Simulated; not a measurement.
Values are calculated unless marked as measured or tabulated.
At68+, configuration [Ne] 3s2 3p5.

Code: a radial shooting solver on a logarithmic mesh with Libxc functionals. Model: scalar-relativistic Kohn-Sham, exchange-only LDA, spin-polarised, spherical densities, point nucleus; open shells are filled with parallel spins first (spin-orbit coupling, left out, can overturn this in heavy ions).

Energy parts (eV):
| part | energy |
|---|---|
| total | -473599.43 |
| kinetic | 559549.73 |
| electron-nucleus | -1072656.09 |
| Hartree | 44686.17 |
| exchange | -5179.24 |

Orbitals (lengths in bohr, moments of r in powers of bohr):
orbital  occ.  eigenvalue (eV)      <r^2>       <r^4>  <1/r>
1s up       1        -101576.2  0.0003250   2.948e-07  107.4
1s down     1        -101571.3  0.0003250   2.948e-07  107.4
2s up       1        -22912.63   0.004821  0.00004013  25.46
2s down     1        -22908.69   0.004820  0.00004011  25.46
2p up       3        -20341.19   0.004135  0.00003362  22.04
2p down     3        -20336.29   0.004134  0.00003360  22.04
3s up       1        -9057.034    0.02764    0.001123  10.11
3s down     1        -9046.092    0.02766    0.001125  10.11
3p up       3        -8311.432    0.02790    0.001182  9.137
3p down     2        -8300.480    0.02791    0.001183  9.135
3d up       0        -7735.537    0.02191   0.0007923  8.555
3d down     0        -7725.840    0.02190   0.0007926  8.557
4s up       0        -4763.998    0.09642     0.01278  5.295
4s down     0        -4759.507    0.09655     0.01282  5.290

The highest occupied level is 3p down at -8300.5 eV. For comparison, the ionisation energy in NIST's Atomic Spectra Database is 8180 eV (theoretical). In exact Kohn-Sham theory the highest level is minus the ionisation energy, but local and semilocal functionals leave it too shallow, through self-interaction and a potential that decays too fast; potentials with the right tail come closer. Spin moment in Bohr magnetons: 1.

Timing: the calculation behind this took 0.14 s of wall time on one thread (processor not recorded).
